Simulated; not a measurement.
Results of a calculation; reference values are marked as such.
Cf4+, configuration [Rn] 5f(5/2: 6, 7/2: 1) 7p(1/2: 1, 3/2: 0) (not the ground configuration). Level of theory: Dirac Kohn-Sham, BLYP, spin-unpolarised, spherical densities, finite nucleus; Fermi nuclear charge, rms radius 5.84 fm (estimated from 0.836 A^(1/3) + 0.57 fm) (a radial shooting solver on a logarithmic mesh with Libxc functionals).

Spin-orbit splittings of the eigenvalues, e(l+1/2) - e(l-1/2), with zeta = 2 splitting/(2l+1) and mean radii in bohr:

shell  occ.  splitting (eV)  zeta (eV)  <r> j=l-1/2  <r> j=l+1/2
2p        6            5267       3511      0.04100      0.05208
3p        6            1233      822.3       0.1249       0.1448
3d       10           240.6      96.26       0.1244       0.1301
4p        6           331.8      221.2       0.2858       0.3240
4d       10           59.56      23.82       0.3182       0.3293
4f       14           16.33      4.665       0.3131       0.3184
5p        6           84.79      56.53       0.6078       0.6874
5d       10           12.74      5.097       0.7525       0.7793
5f        7           1.943     0.5553        1.043        1.065
6p        6           15.67      10.45        1.375        1.580
7p        1           3.308      2.205        3.053        3.395

Run time: the run behind this took 0.19 s of wall time on one thread (processor not recorded).
